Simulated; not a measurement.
Isolated molecules relaxed with PBE0-D4/def2-TZVP; ΔE leaves out vibrations. CCSD(T)/CBS adds triple-zeta CCSD(T) − MP2 to the extrapolated MP2 energy (def2 sets, frozen cores). This one scheme is used for every species. Functionals use def2-TZVPP. B3LYP here is the variant with VWN-RPA as its local correlation; programs differ in this. Each species was taken in one conformer, which may not be the lowest.

Reaction (silylene formation by 1,1-elimination): `C[Si](O)(S)Cl` → `O[Si]Cl` + CH₃SH

| level | ΔE (kJ/mol) | difference from CCSD(T)/CBS |
| --- | --- | --- |
| PBE-D4 | 258.8 | -12.2 |
| r2SCAN-D4 | 286.0 | 15.0 |
| PBE0-D4 | 277.4 | 6.4 |
| B3LYP-D4 | 256.2 | -14.8 |
| ωB97X-V | 275.3 | 4.3 |
| ωB97M-V | 260.8 | -10.2 |
| B2PLYP | 254.2 | -16.8 |
| PBE | 245.5 | -25.5 |
| r2SCAN | 282.5 | 11.5 |
| PBE0 | 265.7 | -5.3 |
| B3LYP | 234.9 | -36.1 |
| HF/def2-TZVPP | 253.4 | -17.6 |
| MP2/def2-TZVPP | 284.5 | 13.5 |
| SCS-MP2/def2-TZVPP | 268.5 | -2.5 |
| CCSD/def2-TZVPP | 262.6 | -8.4 |
| CCSD(T)/def2-TZVPP | 264.5 | -6.5 |
| HF/def2-QZVPP | 252.8 | -18.2 |
| MP2/def2-QZVPP | 288.0 | 17.0 |
| SCS-MP2/def2-QZVPP | 272.6 | 1.6 |
| HF/CBS(def2) | 252.7 | -18.3 |
| MP2/CBS(def2) | 291.0 | 20.0 |
| CCSD/CBS(def2) | 269.1 | -1.9 |
| CCSD(T)/CBS | 271.0 | 0 |

Largest T1 diagnostic among the species: 0.014.

The D4 term adds +21.3 kJ/mol with B3LYP and +11.7 kJ/mol with PBE0; it sums over pairs of atoms, weighted by their polarisabilities, and B3LYP, whose exchange is more repulsive, gets the larger term. In def2-TZVPP, CCSD(T) changes the Hartree–Fock value by +11.1 kJ/mol (the triples alone add +1.9 kJ/mol) and MP2 changes it by +31.1 kJ/mol.

CCSD(T)/CBS has its own doubt, a few kJ/mol and more with outer-core shells, so smaller differences from it don't rank the levels.

Wall times of runs on species here (4 to 10 atoms): PBE-D4/def2-TZVPP single point (3 runs), 0.4 to 2.4 s each; B3LYP-D4/def2-TZVPP single point (3 runs), 0.5 to 4.7 s each; B97M-V/def2-TZVPP single point (2 runs), 0.9 to 2.8 s each; CCSD(T)/def2-TZVPP single point (3 runs), 1.4 s to 2.2 min each; PBE0-D4/def2-TZVP vibrational analysis (2 runs), 7.5 to 26 s each; CCSD(T)/def2-QZVPP single point (2 runs), 14 to 39 s each. They ran on 2 to 4 threads of Arm Neoverse V2 or Intel Xeon 6975P-C (where recorded). Some hosts were shared with other jobs. The program was a development build.
